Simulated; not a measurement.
Effect of the nuclear size on neutral livermorium, [Rn] 5f14 6d10 7s2 7p4. Method: Dirac Kohn-Sham, exchange-only LDA, spin-unpolarised, spherical densities, finite nucleus; open shells fill j = l - 1/2 first; Fermi nuclear charge, rms radius 6.12 fm; computed with a radial shooting solver on a logarithmic mesh with Libxc functionals. The rms radius is varied about that value; shifts are against it.

[
 {"rms radius (fm)": "5.0205", "total energy shift (eV)": "-1380", "density at nucleus (e/bohr^3)": "6.157e+07", "1s1/2 shift (meV)": "-481000", "2s1/2 shift (meV)": "-108000", "6s1/2 shift (meV)": "-597", "6p1/2 shift (meV)": "-100", "7s1/2 shift (meV)": "-88.3", "7p1/2 shift (meV)": "-7.10", "7p3/2 shift (meV)": "4.03"},
 {"rms radius (fm)": "5.8838", "total energy shift (eV)": "-299", "density at nucleus (e/bohr^3)": "5.236e+07", "1s1/2 shift (meV)": "-104000", "2s1/2 shift (meV)": "-23300", "6s1/2 shift (meV)": "-129", "6p1/2 shift (meV)": "-21.8", "7s1/2 shift (meV)": "-19.1", "7p1/2 shift (meV)": "-1.55", "7p3/2 shift (meV)": "0.876"},
 {"rms radius (fm)": "6.1226", "total energy shift (eV)": "0", "density at nucleus (e/bohr^3)": "5.027e+07", "1s1/2 shift (meV)": "0.000", "2s1/2 shift (meV)": "0.000", "6s1/2 shift (meV)": "0.000", "6p1/2 shift (meV)": "0.000", "7s1/2 shift (meV)": "0.000", "7p1/2 shift (meV)": "0.000", "7p3/2 shift (meV)": "0.000"},
 {"rms radius (fm)": "6.7165", "total energy shift (eV)": "744", "density at nucleus (e/bohr^3)": "4.573e+07", "1s1/2 shift (meV)": "259000", "2s1/2 shift (meV)": "57900", "6s1/2 shift (meV)": "320", "6p1/2 shift (meV)": "54.3", "7s1/2 shift (meV)": "47.2", "7p1/2 shift (meV)": "3.86", "7p3/2 shift (meV)": "-2.18"},
 {"rms radius (fm)": "7.2675", "total energy shift (eV)": "1430", "density at nucleus (e/bohr^3)": "4.218e+07", "1s1/2 shift (meV)": "498000", "2s1/2 shift (meV)": "111000", "6s1/2 shift (meV)": "615", "6p1/2 shift (meV)": "105", "7s1/2 shift (meV)": "90.8", "7p1/2 shift (meV)": "7.46", "7p3/2 shift (meV)": "-4.22"}
]

Slopes of the eigenvalues against <r^2> in GHz/fm^2, as finite differences over the two radii next to the reference (eigenvalue slopes, not the field-shift constants of lines): 1s1/2 8360000, 2s1/2 1870000, 6s1/2 10300, 6p1/2 1750, 7s1/2 1530, 7p1/2 125, 7p3/2 -70.5.

Run times: 5 timed runs behind this took 0.24 to 0.37 s of wall time each (median 0.25 s), on one thread (processor not recorded).
